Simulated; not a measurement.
Reaction (substitution at a C–Si bond): `C#C[SiH2]O` + H₂Se → `C#C[SeH]` + silanol

Program: an electronic-structure code. Geometries: PBE0-D4/def2-TZVP. ΔE: electronic, gas phase. CBS: MP2 limit from def2 TZ/QZ plus the TZ coupled-cluster correction, frozen cores. DFT in def2-TZVPP. B3LYP here is the variant with VWN-RPA as its local correlation; programs differ in this. For Se outer-core shells are correlated without core-valence functions, which leaves a few kJ/mol of doubt a bond. Scalar relativity is left out up to krypton. Each species was taken in one conformer, which may not be the lowest.

```json
{"level": "B3LYP-D4", "ΔE (kJ/mol)": "83.3"}
{"level": "r2SCANh-D4", "ΔE (kJ/mol)": "86.1"}
{"level": "BHLYP-D4", "ΔE (kJ/mol)": "87.1"}
{"level": "BHLYP", "ΔE (kJ/mol)": "86.6"}
{"level": "MP2/def2-SVP", "ΔE (kJ/mol)": "84.7"}
{"level": "CCSD(T)/def2-SVP", "ΔE (kJ/mol)": "85.1"}
{"level": "HF/def2-QZVPP", "ΔE (kJ/mol)": "90.7"}
{"level": "SCS-MP2/def2-QZVPP", "ΔE (kJ/mol)": "83.0"}
```

Problem. What does CCSD(T)/CBS give? (Estimate.)

Solution. The calculation gave: +87.4 kJ/mol. The listed levels differ from it by -4.1, -1.3, -0.3, -0.8, -2.7, -2.3, 3.3, -4.4 kJ/mol.

Problem. What do rigid-rotor, harmonic-oscillator terms from PBE0-D4/def2-TZVP frequencies (298.15 K, 1 bar) make of the CCSD(T)/CBS value? (Best estimate.)

Solution. The calculation gave: ΔZPE = +1.3 kJ/mol, ΔH = +87.4 kJ/mol, ΔS = 6 J/(mol·K), ΔG = +85.5 kJ/mol.

Largest T1 diagnostic among the species: 0.012.

From PBE to PBE0 (25 % exact exchange), in def2-TZVPP and without D4, ΔE moves by +3.5 kJ/mol. Leaving LDA and LC-ωPBE aside and taking each functional with its dispersion term where it has one, the values, not all of them listed here, spread over 9.7 kJ/mol, from revPBE-D4 to BHLYP-D4.

CCSD(T)/CBS has its own doubt, a few kJ/mol and more with outer-core shells, so smaller differences from it don't rank the levels.

Wall-clock times of runs on species here (3 to 8 atoms): revPBE-D4/def2-TZVPP single point (4 runs), 0.45 to 1.9 s each; PBE0-D4/def2-TZVPP single point (4 runs), 0.56 to 2.6 s each; LC-wPBE/def2-TZVPP single point (3 runs), 0.72 to 2.5 s each; r2SCANh-D4/def2-TZVPP single point (4 runs), 1.2 to 4.8 s each; MP2/def2-QZVPP single point (3 runs), 4.3 to 16 s each; PBE0-D4/def2-TZVP vibrational analysis (4 runs), 4.5 s to 1.7 min each. They ran on 2 threads of various AMD EPYC and Arm Neoverse processors (where recorded). Some hosts were shared, and the program was a development build.
